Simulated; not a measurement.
The numbers below are computed, except where a source is named.
Am2+, configuration [Rn] 5f6.5 7s0.5 (fractional occupations, a model configuration).

Code: a radial shooting solver on a logarithmic mesh with Libxc functionals. Model: scalar-relativistic Kohn-Sham, r2SCAN, spin-polarised, spherical densities, finite nucleus; open shells are filled with parallel spins first (spin-orbit coupling, left out, can overturn this in heavy ions); meta-GGA in the generalised Kohn-Sham scheme; Fermi nuclear charge, rms radius 5.9048 fm.

Energy parts (eV):
| part | energy |
|---|---|
| total | -826389.48 |
| kinetic | 984066.75 |
| electron-nucleus | -2101682.69 |
| Hartree | 304842.31 |
| exchange-correlation | -13615.85 |

Orbitals (lengths in bohr, moments of r in powers of bohr; <r^-3> diverges for s and p1/2; r(90%) holds 90 % of the orbital's charge):
orbital  occ.  eigenvalue (eV)  <r^-3>   <1/r>  r(90%)      <r^2>
1s up       1        -125554.0       -   130.0  0.0242  0.0002390
1s down     1        -125554.0       -   130.0  0.0242  0.0002390
2s down     1        -23818.39       -   30.69  0.0854   0.003553
2s up       1        -23818.38       -   30.69  0.0854   0.003553
2p down     3        -19571.52   54530   25.17  0.0840   0.003232
2p up       3        -19571.52   54530   25.17  0.0840   0.003232
3s up       1        -6103.220       -   11.29   0.207    0.02273
3s down     1        -6102.207       -   11.29   0.207    0.02273
3p up       3        -4929.373   13420   9.747   0.218    0.02469
3p down     3        -4928.312   13430   9.748   0.218    0.02469
3d up       5        -3955.562    1443   8.997   0.206    0.02065
3d down     5        -3954.758    1444   8.998   0.206    0.02064
4s up       1        -1604.065       -   4.932   0.434     0.1042
4s down     1        -1603.585       -   4.930   0.434     0.1042
4p up       3        -1219.714    3592   4.311   0.474     0.1224
4p down     3        -1219.405    3589   4.309   0.474     0.1224
4d up       5        -847.5825   354.8   3.891   0.503     0.1332
4d down     5        -847.1980   354.5   3.889   0.503     0.1332
4f up       7        -460.3936   80.22   3.547   0.515     0.1302
4f down     7        -459.5576   80.17   3.547   0.515     0.1300
5s up       1        -374.5834       -   2.231   0.887     0.4425
5s down     1        -371.6979       -   2.244   0.883     0.4389
5p up       3        -254.9182   862.9   1.919    1.01     0.5639
5p down     3        -250.8384   877.6   1.932    1.00     0.5586
5d up       5        -131.6072   70.80   1.604    1.20     0.7744
5d down     5        -126.5041   72.17   1.615    1.20     0.7688
6s up       1         -69.4608       -  0.9609    1.96      2.119
6s down     1         -65.1231       -  0.9393    2.00      2.204
6p up       3         -40.2500   141.9  0.7618    2.44      3.233
6p down     3         -37.2353   130.7  0.7404    2.50      3.375
5f up     6.5         -20.1084   7.722   1.053    2.03      1.957
7s up     0.5         -15.7140       -  0.3715    4.81      12.73
5f down     0         -15.0331   7.419   1.026    2.15      2.165
6d up       0         -14.6664   5.842  0.4852    3.94      7.847
7s down     0         -13.1293       -  0.3659    5.09      13.86
6d down     0         -12.2679   5.630  0.4776    4.09      8.285
7p up       0         -10.3106   20.09  0.2944    5.91      19.63

The highest occupied level is 7s up at -15.714 eV. The density falls to 0.001 e/bohr^3 at r = 3.99 bohr.

Cost: the run behind this needed 0.43 s on one thread (processor not recorded).
